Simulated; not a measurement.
Pu+, configuration [Rn] 5f6 7s1.

Method: scalar-relativistic Kohn-Sham, Slater X-alpha with alpha = 0.729, spin-polarised, spherical densities, point nucleus; open shells are filled with parallel spins first (spin-orbit coupling, left out, can overturn this in heavy ions); computed with a radial shooting solver on a logarithmic mesh with Libxc functionals.

Energy parts (eV):
| part | energy |
|---|---|
| total | -805196.93 |
| kinetic | 957404.98 |
| electron-nucleus | -2047333.84 |
| Hartree | 298632.32 |
| exchange | -13900.39 |

Orbitals (lengths in bohr, moments of r in powers of bohr; <r^-3> diverges for s and p1/2; r(max) is where P^2 peaks; r(90%) holds 90 % of the orbital's charge):
\begin{tabular}{lrrrrrr}
orbital & occ. & eigenvalue (eV) & r(90%) & <r^4> & r(max) & <r^-3> \\ \hline
1s up & 1 & -122425.1 & 0.0245 & 1.738e-07 & 0.007799 & - \\
1s down & 1 & -122425.1 & 0.0245 & 1.738e-07 & 0.007799 & - \\
2s up & 1 & -23098.20 & 0.0867 & 0.00002354 & 0.04667 & - \\
2s down & 1 & -23098.17 & 0.0867 & 0.00002354 & 0.04667 & - \\
2p up & 3 & -19035.98 & 0.0851 & 0.00002196 & 0.04015 & 52180 \\
2p down & 3 & -19035.95 & 0.0851 & 0.00002195 & 0.04015 & 52180 \\
3s up & 1 & -5879.028 & 0.210 & 0.0008295 & 0.1323 & - \\
3s down & 1 & -5878.395 & 0.210 & 0.0008294 & 0.1323 & - \\
3p up & 3 & -4757.907 & 0.221 & 0.001007 & 0.1356 & 12770 \\
3p down & 3 & -4757.252 & 0.221 & 0.001007 & 0.1356 & 12770 \\
3d up & 5 & -3820.929 & 0.208 & 0.0007786 & 0.1109 & 1391 \\
3d down & 5 & -3820.402 & 0.208 & 0.0007784 & 0.1109 & 1391 \\
4s up & 1 & -1520.556 & 0.442 & 0.01657 & 0.2941 & - \\
4s down & 1 & -1520.076 & 0.442 & 0.01657 & 0.2941 & - \\
4p up & 3 & -1154.613 & 0.482 & 0.02329 & 0.3155 & 3402 \\
4p down & 3 & -1154.167 & 0.482 & 0.02327 & 0.3155 & 3401 \\
4d up & 5 & -798.8472 & 0.511 & 0.02902 & 0.3182 & 339.3 \\
4d down & 5 & -798.3550 & 0.511 & 0.02897 & 0.3183 & 339.3 \\
4f up & 7 & -425.5503 & 0.525 & 0.03215 & 0.2748 & 76.66 \\
4f down & 7 & -424.8602 & 0.525 & 0.03201 & 0.2748 & 76.68 \\
5s up & 1 & -345.0122 & 0.901 & 0.2905 & 0.6072 & - \\
5s down & 1 & -342.6793 & 0.898 & 0.2874 & 0.6063 & - \\
5p up & 3 & -230.5273 & 1.02 & 0.4847 & 0.6764 & 826.8 \\
5p down & 3 & -227.5272 & 1.02 & 0.4783 & 0.6749 & 835.3 \\
5d up & 5 & -113.5551 & 1.23 & 0.9849 & 0.7625 & 67.44 \\
5d down & 5 & -109.8798 & 1.22 & 0.9724 & 0.7595 & 68.39 \\
5f up & 6 & -9.3185 & 2.27 & 14.18 & 0.9899 & 6.635 \\
5f down & 0 & -5.4299 & 2.41 & 19.79 & 0.9863 & 6.422 \\
6s up & 1 & -56.5303 & 2.00 & 7.081 & 1.287 & - \\
6s down & 1 & -52.5401 & 2.02 & 7.348 & 1.291 & - \\
6p up & 3 & -29.4635 & 2.55 & 18.51 & 1.550 & 129.1 \\
6p down & 3 & -26.1477 & 2.59 & 19.60 & 1.564 & 122.9 \\
7s up & 1 & -9.3963 & 5.31 & 341.1 & 3.264 & - \\
7s down & 0 & -6.9453 & 5.58 & 420.1 & 3.285 & - \\
\end{tabular}

The highest occupied level is 5f up at -9.318 eV. Summed over all electrons, <r^2> = 72.47 bohr^2, which gives a Langevin (diamagnetic) susceptibility term of -57.4 x 10^-6 cm^3/mol.

The run behind this took 0.49 s of wall time on one thread (processor not recorded).
